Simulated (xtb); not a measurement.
xtb input (GFN2-xTB):

```bash
xtb mol.xyz --gfn 2 --ohess tight --chrg 1 --uhf 0
```
mol.xyz:
```
11

C     -1.99723531     0.06860306    -0.12103433
C     -0.80967575     0.13769224     0.47456066
C      0.40669359    -0.72803596     0.18758192
C      1.52302696     0.09873325    -0.21615799
N      2.43161107     0.80797190    -0.53311150
H     -2.79838160     0.74420777     0.19636986
H     -2.18803196    -0.64751843    -0.92008615
H     -0.69004091     0.86710845     1.27538030
H      0.14667751    -1.42680537    -0.63754782
H      0.65129443    -1.26569413     1.04335968
H      3.25915759     1.29813311    -0.78797780
```

Output:

```
           -------------------------------------------------
          |                Calculation Setup                |
           -------------------------------------------------

           -------------------------------------------------
          |                 G F N 2 - x T B                 |
           -------------------------------------------------

        Reference                      10.1021/acs.jctc.8b01176
      * Hamiltonian:
        H0-scaling (s, p, d)           1.850000    2.230000    2.230000
        zeta-weighting                 0.500000
      * Dispersion:
        s8                             2.700000
        a1                             0.520000
        a2                             5.000000
        s9                             5.000000
      * Repulsion:
        kExp                           1.500000    1.000000
        rExp                           1.000000
      * Coulomb:
        alpha                          2.000000
        third order                    shell-resolved
        anisotropic                    true
        a3                             3.000000
        a5                             4.000000
        cn-shift                       1.200000
        cn-exp                         4.000000
        max-rad                        5.000000

          ...................................................
          :                      SETUP                      :
          :.................................................:
          :  # basis functions                  26          :
          :  # atomic orbitals                  26          :
          :  # shells                           16          :
          :  # electrons                        26          :
          :  max. iterations                   250          :
          :  Hamiltonian                  GFN2-xTB          :
          :  restarted?                      false          :
          :  GBSA solvation                  false          :
          :  PC potential                    false          :
          :  electronic temp.          300.0000000     K    :
          :  accuracy                    1.0000000          :
          :  -> integral cutoff          0.2500000E+02      :
          :  -> integral neglect         0.1000000E-07      :
          :  -> SCF convergence          0.1000000E-05 Eh   :
          :  -> wf. convergence          0.1000000E-03 e    :
          :  Broyden damping             0.4000000          :
          :  net charge                          1          :
          :  unpaired electrons                  0          :
          ...................................................

 iter      E             dE          RMSdq      gap      omega  full diag
   1    -14.1488058 -0.141488E+02  0.593E+00    5.34       0.0  T
   2    -14.1969712 -0.481654E-01  0.444E+00    3.60       1.0  T
   3    -14.2637538 -0.667827E-01  0.239E+00    2.83       1.0  T
   4    -14.2709990 -0.724520E-02  0.797E-01    2.46       1.0  T
   5    -14.2737669 -0.276786E-02  0.354E-01    2.56       1.0  T
   6    -14.2746221 -0.855189E-03  0.112E-01    2.59       1.0  T
[...]
     1   6 C        7   1 H                                       1.0778293
     2   6 C        8   1 H                                       1.0788514
     3   6 C        9   1 H                                       1.0968430
     3   6 C       10   1 H                                       1.0975167
     5   7 N       11   1 H                                       1.0010425 (min)

 * 4 distinct bonds (by element types)

   Z      Z             #   av. dist./Å        max./Å        min./Å
   1 H    6 C           5     1.0855295     1.0975167     1.0766072
   6 C    6 C           2     1.3540414     1.3915417     1.3165411
   1 H    7 N           1     1.0010425     1.0010425     1.0010425
   6 C    7 N           1     1.1507577     1.1507577     1.1507577

           -------------------------------------------------
          |               Frequency Printout                |
           -------------------------------------------------
 projected vibrational frequencies (cm⁻¹)
eigval :       -0.00    -0.00    -0.00     0.00     0.00     0.00
eigval :       55.88   160.37   328.24   403.42   410.15   488.98
eigval :      520.44   632.18   830.35   893.13   915.22  1007.64
eigval :     1019.67  1032.17  1079.63  1189.88  1254.99  1313.58
eigval :     1376.94  1684.86  2339.88  2913.47  2930.06  3097.83
eigval :     3107.08  3139.21  3515.05
 reduced masses (amu)
   1: 10.91   2: 11.59   3: 11.03   4:  9.89   5: 10.45   6: 10.21   7:  9.24   8:  9.11
   9: 10.06  10:  7.70  11:  7.81  12:  2.16  13:  4.45  14:  6.05  15:  5.27  16:  7.81
  17:  3.54  18:  2.77  19:  3.34  20:  7.40  21:  5.95  22:  5.95  23:  2.47  24:  2.51
  25:  2.06  26: 11.22  27: 11.96  28:  1.91  29:  1.56  30:  1.86  31:  1.56  32:  2.09
  33:  2.38
 IR intensities (km·mol⁻¹)
   1: 13.89   2: 15.24   3:  6.01   4:  5.73   5:  0.48   6:  8.64   7:  2.45   8:  5.22
   9:  3.66  10: 16.86  11: 90.28  12:186.34  13:104.14  14: 17.15  15: 12.10  16:  6.70
  17: 11.73  18: 16.53  19: 30.88  20: 10.54  21: 34.28  22: 65.80  23: 15.69  24: 81.19
  25:  7.39  26: 12.09  27:469.26  28: 28.75  29: 23.82  30:  1.82  31:  8.94  32:  4.38
  33:796.04
 Raman intensities (Ä⁴*amu⁻¹)
   1:  0.00   2:  0.00   3:  0.00   4:  0.00   5:  0.00   6:  0.00   7:  0.00   8:  0.00
   9:  0.00  10:  0.00  11:  0.00  12:  0.00  13:  0.00  14:  0.00  15:  0.00  16:  0.00
  17:  0.00  18:  0.00  19:  0.00  20:  0.00  21:  0.00  22:  0.00  23:  0.00  24:  0.00
  25:  0.00  26:  0.00  27:  0.00  28:  0.00  29:  0.00  30:  0.00  31:  0.00  32:  0.00
  33:  0.00
 output can be read by thermo (or use thermo option).
 writing <g98.out> molden fake output.
 recommended (thermochemical) frequency scaling factor: 1.0
           -------------------------------------------------
          |             Thermodynamic Functions             |
           -------------------------------------------------

c1  symmetry found (for desy threshold:  0.10E+00) used in thermo

          ...................................................
          :                      SETUP                      :
          :.................................................:
          :  # frequencies                          27      :
          :  # imaginary freq.                       0      :
          :  linear?                             false      :
          :  only rotor calc.                    false      :
Note: The following floating-point exceptions are signalling: IEEE_UNDERFLOW_FLAG IEEE_DENORMAL
normal termination of xtb
          :  symmetry                               c1      :
          :  rotational number                       1      :
          :  scaling factor                  1.0000000      :
          :  rotor cutoff                   50.0000000 cm⁻¹ :
          :  imag. cutoff                  -20.0000000 cm⁻¹ :
          :.................................................:

    mode    ω/cm⁻¹     T·S(HO)/kcal·mol⁻¹    T·S(FR)/kcal·mol⁻¹   T·S(vib)
   ------------------------------------------------------------------------
       1     55.88    -1.37082 ( 60.93%)    -1.02297 ( 39.07%)    -1.23493
       2    160.37    -0.75893 ( 99.06%)    -0.71107 (  0.94%)    -0.75849
   ------------------------------------------------------------------------

   temp. (K)  partition function   enthalpy   heat capacity  entropy
                                   cal/mol     cal/K/mol   cal/K/mol   J/K/mol
 298.15  VIB   18.3                 2122.716     15.087     12.438
         ROT  0.811E+05              888.752      2.981     25.445
         INT  0.148E+07             3011.469     18.068     37.883
         TR   0.544E+27             1481.254      4.968     38.555
         TOT                        4492.7227    23.0361    76.4377   319.8155

       T/K    H(0)-H(T)+PV         H(T)/Eh          T*S/Eh         G(T)/Eh
   ------------------------------------------------------------------------
    298.15    0.715961E-02    0.929105E-01    0.363180E-01    0.565925E-01
   ------------------------------------------------------------------------

         :::::::::::::::::::::::::::::::::::::::::::::::::::::
         ::                  THERMODYNAMIC                  ::
         :::::::::::::::::::::::::::::::::::::::::::::::::::::
         :: total free energy         -13.961083077827 Eh   ::
         ::.................................................::
         :: total energy              -14.017675540313 Eh   ::
         :: zero point energy           0.085750887020 Eh   ::
         :: G(RRHO) w/o ZPVE           -0.029158424534 Eh   ::
         :: G(RRHO) contrib.            0.056592462486 Eh   ::
         :::::::::::::::::::::::::::::::::::::::::::::::::::::

optimized geometry written to: xtbopt.xyz

           -------------------------------------------------
          | TOTAL ENERGY              -14.017675540313 Eh   |
          | TOTAL ENTHALPY            -13.924765043891 Eh   |
          | TOTAL FREE ENERGY         -13.961083077827 Eh   |
          | GRADIENT NORM               0.000637881573 Eh/α |
          | HOMO-LUMO GAP               3.325615311390 eV   |
           -------------------------------------------------

------------------------------------------------------------------------
------------------------------------------------------------------------
 total:
 SCF:
 ANC optimizer:
 analytical hessian:
```
